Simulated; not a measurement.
Au3+, 76 electrons, occupied as [Kr] 4d10 4f14 5s2 5p5 5d8 6d1 (not the ground configuration). All-electron calculation, scalar-relativistic Kohn-Sham, r2SCAN, spin-polarised, spherical densities, finite nucleus; open shells are filled with parallel spins first (spin-orbit coupling, left out, can overturn this in heavy ions); meta-GGA in the generalised Kohn-Sham scheme; Fermi nuclear charge, rms radius 5.4371 fm. Program: a radial shooting solver on a logarithmic mesh with Libxc functionals.

Normalised radial functions P(r) = r R(r), r in bohr:

```
   r/bohr * 5p down, o 5d up, + 5d down (the largest magnitude, 1.1, reaches the edge; | marks zero, & curves that meet)
0.0008696                             &
 0.001188                             &
 0.001623                             &
 0.002217                             &
 0.003029                             &
 0.004138                             &*
 0.005653                             &*
 0.007723                             & *
  0.01055                             &  *
  0.01441                             &   *
  0.01985                             |&   *
  0.02712                             |&     *
  0.03705                             | &    *
  0.05062                             |   & *
  0.06915                             |*    &
  0.09447                       *     |       &
   0.1291                   *         |      &
   0.1763                       *     | &
   0.2409                       &     |     *
   0.3291                 o+          |              *
   0.4496                     &       |       *
   0.6142                 *           |   &
    0.839  *                          |                 &
    1.146    *                        |                       &
    1.566               *             |                   &
    2.139                         *   |          &
    2.923                            *|   &
    3.993                             *&
    5.455                             &
    7.452                             &
    10.18                             &
```

5p down: eigenvalue -105.06 eV, 3 radial nodes at r = 0.0727, 0.210, 0.514 bohr, <r> = 1.05 bohr, 90 % of the charge inside 1.52 bohr. 5d up: eigenvalue -50.093 eV, 2 radial nodes at r = 0.193, 0.558 bohr, <r> = 1.36 bohr, 90 % of the charge inside 2.03 bohr. 5d down: eigenvalue -47.120 eV, 2 radial nodes at r = 0.193, 0.558 bohr, <r> = 1.38 bohr, 90 % of the charge inside 2.06 bohr.

The calculation behind this took 0.25 s on one thread (processor not recorded).
